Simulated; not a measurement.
Fl8+, 106 electrons, occupied as [Hg] 5f14 6p5 6d7 (not the ground configuration).

All-electron calculation, scalar-relativistic Kohn-Sham, BLYP, spin-polarised, spherical densities, finite nucleus; open shells are filled with parallel spins first (spin-orbit coupling, left out, can overturn this in heavy ions); Fermi nuclear charge, rms radius 6.1 fm (estimated from 0.836 A^(1/3) + 0.57 fm). Program: a radial shooting solver on a logarithmic mesh with Libxc functionals.

Energy parts (eV):
| part | energy |
|---|---|
| total | -1339180.81 |
| kinetic | 1801696.81 |
| electron-nucleus | -3583082.18 |
| Hartree | 461361.59 |
| exchange-correlation | -19157.02 |

Orbitals (lengths in bohr, moments of r in powers of bohr; r(max) is where P^2 peaks):
orbital  occ.  eigenvalue (eV)      <r^2>    r(max)
1s up       1        -201956.3  0.0001318  0.005008
1s down     1        -201956.2  0.0001318  0.005008
2s up       1        -41579.56   0.001910   0.03307
2s down     1        -41579.32   0.001910   0.03307
2p up       3        -30849.68   0.002034   0.03107
2p down     3        -30849.42   0.002034   0.03107
3s up       1        -11277.24    0.01249   0.09615
3s down     1        -11277.09    0.01249   0.09615
3p up       3        -8422.606    0.01526    0.1054
3p down     3        -8422.460    0.01526    0.1054
3d up       5        -6754.228    0.01310   0.08757
3d down     5        -6754.026    0.01310   0.08757
4s up       1        -3331.784    0.05574    0.2133
4s down     1        -3331.525    0.05575    0.2134
4p up       3        -2408.991    0.07157    0.2406
4p down     3        -2408.756    0.07157    0.2406
4d up       5        -1774.868    0.07730    0.2436
4d down     5        -1774.599    0.07730    0.2436
4f up       7        -1195.138    0.06953    0.2048
4f down     7        -1194.880    0.06952    0.2049
5s up       1        -963.5109     0.2133    0.4241
5s down     1        -962.9516     0.2134    0.4241
5p up       3        -654.6509     0.2894    0.4886
5p down     3        -654.1516     0.2893    0.4887
5d up       5        -421.8721     0.3691    0.5366
5d down     5        -421.3304     0.3684    0.5367
5f up       7        -209.8264     0.5155    0.5871
5f down     7        -208.9390     0.5111    0.5868
6s up       1        -272.8939     0.8520    0.8327
6s down     1        -270.9681     0.8457    0.8304
6p up       3        -185.5666      1.278     1.005
6p down     2        -182.6691      1.273     1.001
6d up       5        -118.8192      2.005     1.227
6d down     2        -115.7242      2.028     1.226

The highest occupied level is 6d down at -115.72 eV. Spin moment in Bohr magnetons: 4. Summed over all electrons, <r^2> = 37.75 bohr^2, which gives a Langevin (diamagnetic) susceptibility term of -29.9 x 10^-6 cm^3/mol. The spin density at the nucleus is -262.5 e/bohr^3 (1s -18.8, 2s -13.3, 3s 15.4, 4s 15.5, 5s 2.4, 6s -263.7).

The run behind this needed 0.28 s (wall time) on one thread (processor not recorded).
